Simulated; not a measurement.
`C[SiH](F)[SiH2]Cl` + PH₃ → `C[SiH](F)P` + `[SiH3]Cl` at 400 K and 1 bar (cleavage of the Si–Si bond).

Calculated with an electronic-structure code (gas phase, PBE0-D4/def2-TZVP geometries, no zero-point term in ΔE). CBS: MP2 limit from def2 TZ/QZ plus the TZ coupled-cluster correction, frozen cores. This one scheme is used for every species. Each species was taken in one conformer, which may not be the lowest.

| species | CCSD(T)/CBS energy (Eh) | H − E (kJ/mol) | S (J/(mol·K)) |
| --- | --- | --- | --- |
| `C[SiH](F)[SiH2]Cl` | -1179.51385 | 215.2 | 423.4 |
| PH₃ | -342.72256 | 77.1 | 221.7 |
| `C[SiH](F)P` | -771.55123 | 206.0 | 373.3 |
| `[SiH3]Cl` | -750.69636 | 85.8 | 267.3 |

H − E and S are ideal-gas, rigid-rotor, harmonic terms from PBE0-D4/def2-TZVP, for one conformer and one mirror image of each species. 1 Eh = 2625.50 kJ/mol, R = 8.31446 J/(mol·K).

Problem. By hand: ΔE, ΔH, ΔS and ΔG.

Solution. ΔE = (-771.55123) + (-750.69636) − (-1179.51385) − (-342.72256) = -0.01118 Eh = -29.4 kJ/mol. Δ(H − E) = 206.0 + 85.8 − 215.2 − 77.1 = -0.5, so ΔH = -29.9 kJ/mol. ΔS = 373.3 + 267.3 − 423.4 − 221.7 = -4.5 J/(mol·K). ΔG = -29.9 − 400 × (-4.5)/1000 = -28.1 kJ/mol.

Problem. By hand: the equilibrium constant, and the temperature at which ΔG would vanish if ΔH and ΔS stayed fixed.

Solution. log₁₀ K = −ΔG/(RT ln 10) = 3.7. ΔG = 0 at ΔH/ΔS = 6644 K, far beyond where these terms or the molecules hold.

The number of gas molecules stays the same, so ΔS is small and ΔH decides. A doubt of 5 kJ/mol in ΔE shifts log₁₀ K by 0.7 here. Other conformers and mirror images would add mixing entropy, several J/(mol·K) or more a flexible species. Modes under 60 cm⁻¹, often nearly free rotors, make the harmonic entropy too high. These are equilibria of isolated gas molecules and say nothing of rates. Largest T1 diagnostic: 0.013 (customary marks: 0.02 for closed shells, 0.045 for open ones).

Wall times of runs on species here (4 to 11 atoms): PBE0-D4/def2-TZVP relaxation (4 runs), 2.5 to 58 s each; PBE0-D4/def2-TZVP vibrational analysis (4 runs), 8.5 s to 2.9 min each. They ran on 2 to 4 threads of Arm Neoverse V1 or Intel Xeon at 2.8 GHz (where recorded). Some hosts were shared, and the program was a development build.
